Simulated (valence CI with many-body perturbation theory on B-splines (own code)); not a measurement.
## Forbidden lines of Mt³⁷⁺

Method: configuration interaction combined with many-body perturbation theory (CI+MBPT): four valence electrons over a frozen Dirac-Fock core [Xe] 4f14, radial functions for each j: 9 s, 9 p, 10 d, 8 f, 5 g, 3 h, 1 i, with the one-electron correlation potential Σ1 (screened to all orders), the two-electron term Σ2, the three-electron term Σ3, Breit, model QED; selected single and double excitations, second order for the rest (own B-spline code, finite nucleus).

No measured spectrum was set against this ion. As an estimate, large intervals hold to a few tenths of a per cent, small ones and those within an open d or f shell to about a per cent. The list stops below the first excitations out of the core. Only levels of the ground parity were solved; by the run's estimate the other parity begins above the list, which can be wrong where configurations are misplaced.

Lines 1 to 50 of 101 in falling wavelength, among levels below 994660 cm⁻¹, chosen from the decays that carry over 1 % of a level's rate. Wavelengths and rates use the calculated energies. Electric multipoles are in the length gauge, E1 and E2 with the static RPA response of the core. S is in atomic units (e²a₀⁴ for E2 and M2, e²a₀⁶ for E3), for M1 in squared Bohr magnetons. Weak lines are less certain than strong ones. Lines between different terms over intervals too small for the method are left out, as are lines whose strength nearly cancels. The highest levels of a list are the least certain.

Levels are named by their leading jj configuration (3d3/2^4 stands for four electrons in 3d with j = 3/2), which in mixed levels can hold well under half, so a name can repeat and another be missing. Letters in brackets count levels of one name in rising energy.

```
λ vac (nm)                      Upper                      Lower  Type   A (s⁻¹)  S (a.u.)
      1357        (5d3/2^3 5d5/2) J=3        (5d3/2^3 5d5/2) J=2    M1  3.79e+00  2.46e+00
      1025      (5d3/2^2 5d5/2^2) J=6      (5d3/2^2 5d5/2^2) J=5    M1  6.08e+00  3.16e+00
     707.4        (5d3/2^3 5d5/2) J=3        (5d3/2^3 5d5/2) J=4    M1  1.97e+01  1.81e+00
     254.4        (5d3/2^3 5d5/2) J=2        (5d3/2^3 5d5/2) J=1    M1  6.80e+02  2.07e+00
     232.9  (5d3/2^2 5d5/2^2) J=2 [d]  (5d3/2^2 5d5/2^2) J=2 [c]    M1  5.98e+02  1.40e+00
     135.6  (5d3/2^2 5d5/2^2) J=2 [d]  (5d3/2^2 5d5/2^2) J=2 [b]    M1  3.33e+02  1.54e-01
     91.12  (5d3/2^2 5d5/2^2) J=2 [d]  (5d3/2^2 5d5/2^2) J=3 [a]    M1  6.84e+02  9.60e-02
     77.23  (5d3/2^2 5d5/2^2) J=0 [b]      (5d3/2^2 5d5/2^2) J=1    M1  9.15e+03  1.56e-01
     52.59    (5d3/2 5d5/2^3) J=4 [a]  (5d3/2^2 5d5/2^2) J=4 [c]    M1  9.07e+03  4.40e-01
     52.09    (5d3/2 5d5/2^3) J=3 [a]  (5d3/2^2 5d5/2^2) J=4 [c]    M1  1.27e+04  4.66e-01
     51.71    (5d3/2 5d5/2^3) J=1 [b]  (5d3/2^2 5d5/2^2) J=0 [b]    M1  4.55e+04  7.00e-01
     50.84    (5d3/2 5d5/2^3) J=2 [a]  (5d3/2^2 5d5/2^2) J=2 [d]    M1  1.02e+04  2.47e-01
     49.45    (5d3/2 5d5/2^3) J=3 [b]  (5d3/2^2 5d5/2^2) J=2 [d]    M1  1.69e+04  5.30e-01
     49.09    (5d3/2 5d5/2^3) J=3 [a]  (5d3/2^2 5d5/2^2) J=2 [c]    M1  1.09e+04  3.36e-01
     44.80  (5d3/2^2 5d5/2^2) J=2 [a]        (5d3/2^3 5d5/2) J=3    M1  1.10e+04  1.83e-01
     43.37  (5d3/2^2 5d5/2^2) J=2 [a]        (5d3/2^3 5d5/2) J=2    M1  9.48e+04  1.43e+00
     42.84    (5d3/2 5d5/2^3) J=3 [b]  (5d3/2^2 5d5/2^2) J=4 [c]    M1  5.34e+03  1.09e-01
     42.76  (5d3/2^2 5d5/2^2) J=4 [a]        (5d3/2^3 5d5/2) J=3    M1  3.76e+04  9.80e-01
     42.64    (5d3/2 5d5/2^3) J=3 [a]  (5d3/2^2 5d5/2^2) J=2 [b]    M1  1.43e+04  2.87e-01
     42.52    (5d3/2 5d5/2^3) J=1 [b]  (5d3/2^2 5d5/2^2) J=2 [d]    M1  1.05e+05  8.96e-01
     42.30  (5d3/2^2 5d5/2^2) J=3 [a]        (5d3/2^3 5d5/2) J=3    M1  2.10e+05  4.13e+00
     42.22    (5d3/2 5d5/2^3) J=3 [a]  (5d3/2^2 5d5/2^2) J=4 [b]    M1  3.06e+04  5.98e-01
     42.16    (5d3/2 5d5/2^3) J=3 [c]  (5d3/2^2 5d5/2^2) J=2 [d]    M1  3.88e+04  7.55e-01
     41.73    (5d3/2 5d5/2^3) J=2 [a]  (5d3/2^2 5d5/2^2) J=2 [c]    M1  2.25e+04  3.03e-01
     41.73    (5d3/2 5d5/2^3) J=4 [a]  (5d3/2^2 5d5/2^2) J=3 [b]    M1  9.83e+03  2.38e-01
     41.02  (5d3/2^2 5d5/2^2) J=3 [a]        (5d3/2^3 5d5/2) J=2    M1  1.49e+05  2.66e+00
     40.79    (5d3/2 5d5/2^3) J=3 [b]  (5d3/2^2 5d5/2^2) J=2 [c]    M1  8.93e+03  1.57e-01
     40.64    (5d3/2 5d5/2^3) J=2 [b]  (5d3/2^2 5d5/2^2) J=2 [d]    M1  1.75e+04  2.17e-01
     40.53    (5d3/2 5d5/2^3) J=1 [a]  (5d3/2^2 5d5/2^2) J=2 [b]    M1  2.78e+04  2.06e-01
     40.32  (5d3/2^2 5d5/2^2) J=4 [a]        (5d3/2^3 5d5/2) J=4    M1  3.25e+05  7.12e+00
     40.25        (5d3/2^3 5d5/2) J=1              (5d3/2^4) J=0    M1  3.61e+05  2.62e+00
     39.14        (5d3/2 5d5/2^3) J=5  (5d3/2^2 5d5/2^2) J=4 [b]    M1  1.52e+05  3.70e+00
     38.90    (5d3/2 5d5/2^3) J=4 [a]      (5d3/2^2 5d5/2^2) J=5    M1  3.13e+04  6.15e-01
     38.37    (5d3/2 5d5/2^3) J=1 [a]      (5d3/2^2 5d5/2^2) J=1    M1  1.89e+05  1.19e+00
     38.14      (5d3/2^2 5d5/2^2) J=5        (5d3/2^3 5d5/2) J=4    M1  1.77e+05  3.99e+00
     37.67  (5d3/2^2 5d5/2^2) J=3 [b]        (5d3/2^3 5d5/2) J=3    M1  5.19e+04  7.20e-01
     37.61      (5d3/2^2 5d5/2^2) J=1        (5d3/2^3 5d5/2) J=2    M1  3.26e+05  1.93e+00
     37.34        (5d3/2 5d5/2^3) J=5      (5d3/2^2 5d5/2^2) J=6    M1  7.66e+04  1.63e+00
     37.26    (5d3/2 5d5/2^3) J=3 [c]  (5d3/2^2 5d5/2^2) J=4 [c]    M1  1.86e+05  2.50e+00
     37.22    (5d3/2 5d5/2^3) J=4 [a]  (5d3/2^2 5d5/2^2) J=3 [a]    M1  1.68e+05  2.89e+00
     37.05  (5d3/2^2 5d5/2^2) J=2 [a]        (5d3/2^3 5d5/2) J=1    M1  4.95e+05  4.67e+00
     37.02  (5d3/2^2 5d5/2^2) J=4 [b]        (5d3/2^3 5d5/2) J=3    M1  7.07e+04  1.20e+00
     36.98    (5d3/2 5d5/2^3) J=2 [a]  (5d3/2^2 5d5/2^2) J=2 [b]    M1  1.67e+05  1.56e+00
     36.96    (5d3/2 5d5/2^3) J=3 [a]  (5d3/2^2 5d5/2^2) J=3 [a]    M1  2.72e+05  3.56e+00
     36.94        (5d3/2 5d5/2^3) J=6      (5d3/2^2 5d5/2^2) J=6    M1  1.53e+05  3.72e+00
     36.89  (5d3/2^2 5d5/2^2) J=0 [a]        (5d3/2^3 5d5/2) J=1    M1  8.02e+05  1.49e+00
     36.88    (5d3/2 5d5/2^3) J=4 [b]  (5d3/2^2 5d5/2^2) J=4 [c]    M1  1.15e+05  1.93e+00
     36.86    (5d3/2 5d5/2^3) J=4 [a]  (5d3/2^2 5d5/2^2) J=4 [a]    M1  5.04e+05  8.42e+00
     36.77      (5d3/2^2 5d5/2^2) J=6        (5d3/2^3 5d5/2) J=4    E2  3.05e+02  2.38e-02
     36.71  (5d3/2^2 5d5/2^2) J=2 [b]        (5d3/2^3 5d5/2) J=3    M1  2.29e+03  2.10e-02
```

The calculation behind this took 2.1 min (wall time) on one thread of Arm Neoverse V2. The host was shared, so the time is rough.
